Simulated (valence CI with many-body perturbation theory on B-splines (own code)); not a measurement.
Values are calculated unless marked as measured or tabulated.
Og15+: magnetic and hyperfine properties of the levels

Method: valence CI with perturbative core correlation (CI+MBPT): three valence electrons over a frozen Dirac-Fock core [Rn] 5f14, radial functions for each j: 9 s, 9 p, 10 d, 8 f, 5 g, 3 h, 1 i, with the one-electron correlation potential Σ1, the two-electron term Σ2, the three-electron term Σ3, Breit, model QED; selected CI, second order for the rest (own B-spline code, finite nucleus).

No measured levels were compared; by estimate terms of the open shell hold to 2 to 4 % of their energy, and close levels can change places. Core correlation moves these levels by up to 12000 cm⁻¹, and in measured spectra 5 to 20 % of such shifts remained as error; rates that hang on mixing are uncertain with them. The list stops below the first excitations out of the core. The start configuration was taken from a lighter ion of the sequence.

A/g_I is the dipole constant over the nuclear g factor μ/I (μ in nuclear magnetons, uniformly magnetised nucleus), B/Q the quadrupole constant per barn. Both hold the static response of the core; the bare values leave it out. Large factors of s and p1/2 electrons are usually good to 5 to 10 %; those of open d and f shells near neutrality can be off by tens of per cent, and small factors of p3/2, d and f electrons come from cancelling terms and can be off by a factor of two or in sign, in half-filled shells by more. B is blank for J = 1/2, where it vanishes, and for nearly pure S terms. Energies count from the lowest level.

Levels are named by their leading jj configuration (3d3/2^4 stands for four electrons in 3d with j = 3/2), which in mixed levels can hold well under half, so a name can repeat and another be missing. Letters in brackets count levels of one name in rising energy.

```
                     Level  E (cm⁻¹)      g  A/g_I (MHz)  A/g_I bare  B/Q (MHz/b)  B/Q bare
           (6d3/2^3) J=3/2         0  0.720         8070        9210        -7940     -7250
 (6d3/2^2 6d5/2) J=5/2 [a]     65815  1.059         2270        5080        -4440     -4320
     (6d3/2^2 6d5/2) J=3/2     72363  1.185         -731        3720         -768      -667
     (6d3/2^2 6d5/2) J=7/2     78370  1.049         2140        5520         2790      1780
     (6d3/2^2 6d5/2) J=1/2     78480  1.811       -10200       -4530                       
     (6d3/2^2 6d5/2) J=9/2     79044  1.043         2170        5850         7600      5580
 (6d3/2^2 6d5/2) J=5/2 [b]    105650  1.257        -1740        3160        12600     10300
 (6d3/2 6d5/2^2) J=7/2 [a]    142780  1.124         1210        3840        -1660     -1580
     (6d3/2 6d5/2^2) J=9/2    148720  1.141          630        4180         1710       775
 (6d3/2 6d5/2^2) J=3/2 [a]    153360  1.129         23.8        4390        -7310     -6240
     (6d3/2 6d5/2^2) J=1/2    155560  1.524        -3890       -1500                       
 (6d3/2 6d5/2^2) J=5/2 [a]    158620  1.293        -1340         963         8830      7680
    (6d3/2 6d5/2^2) J=11/2    160330  1.090         1560        4830        15700     13600
 (6d3/2 6d5/2^2) J=5/2 [b]    168450  1.099         2070        6100        -2880     -2520
 (6d3/2 6d5/2^2) J=7/2 [b]    169580  1.094         1230        4910         3490      3310
 (6d3/2 6d5/2^2) J=3/2 [b]    192080  0.901         4350        8260        10000      8730
           (6d5/2^3) J=9/2    225250  1.167          654        3400          920       941
           (6d5/2^3) J=3/2    239460  1.126          736        3000          557       746
           (6d5/2^3) J=5/2    252600  1.173          614        3540          726       846
        (6d3/2^2 7s) J=3/2    297840  0.500      -151000     -137000         37.4       100
        (6d3/2^2 7s) J=5/2    305320  1.041       157000      149000         67.4      53.2
        (6d3/2^2 7s) J=1/2    328290  2.205       767000      717000                       
(6d3/2 6d5/2 7s) J=7/2 [a]    372160  1.221       105000      100000         2780      1730
(6d3/2 6d5/2 7s) J=5/2 [a]    377140  1.110       -26900      -22000          755      -158
(6d3/2 6d5/2 7s) J=3/2 [a]    384320  1.568       128000      120000         6050      4830
(6d3/2 6d5/2 7s) J=5/2 [b]    388930  1.187        81600       78600        -2730     -2650
    (6d3/2 6d5/2 7s) J=9/2    389760  1.192        90300       87200        16400     13800
(6d3/2 6d5/2 7s) J=3/2 [b]    396910  1.088       -22500      -18500        -5610     -5160
(6d3/2 6d5/2 7s) J=7/2 [b]    397250  0.955       -76600      -67700        15800     13800
    (6d3/2 6d5/2 7s) J=1/2    402240  1.195      -239000     -222000
```

The calculation behind this needed 2 min (wall time) on one thread of Arm Neoverse V1. The host was shared, so the time is rough.
